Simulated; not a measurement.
Species: Lr2+. Configuration: [Rn] 5f14 7s1. All-electron calculation, non-relativistic Kohn-Sham, PBE, spin-polarised, spherical densities, point nucleus; open shells are filled with parallel spins first (spin-orbit coupling, left out, can overturn this in heavy ions); relativity is left out, which matters for an element this heavy. Program: a radial shooting solver on a logarithmic mesh with Libxc functionals.

Radial electron density D(r) = 4 pi r^2 rho(r):

```
   r/bohr * D(r) (the largest magnitude, 195, reaches the edge; | marks zero)
0.0004858 |*
 0.000669 |*
0.0009212 | *
 0.001259 |  *
 0.001733 |     *
 0.002387 |         *
 0.003287 |              *
 0.004527 |                      *
 0.006184 |                             *
 0.008516 |                                   *
  0.01173 |                                     *
  0.01615 |                                   *
  0.02224 |                                    *
  0.03063 |                                             *
  0.04185 |                                                      *
  0.05763 |                                                   *
  0.07936 |                                                *
   0.1093 |                                                      *
   0.1505 |                                             *
   0.2056 |                                      *
   0.2831 |                                        *
   0.3899 |                    *
    0.537 |               *
   0.7395 |             *
     1.01 |      *
    1.391 |   *
    1.916 |*
    2.639 *
    3.634 *
    4.964 *
    6.836 *
    9.414 *
```

D(r) has 5 maxima, at r = 0.0111, 0.0453, 0.112, 0.255, 0.610 bohr, and minima at 0.0185, 0.0733, 0.191, 0.480 bohr, inside which lie 1.89, 11.38, 31.48, 61.98 electrons.

The calculation behind this needed 0.85 s of wall time on one thread (processor not recorded).
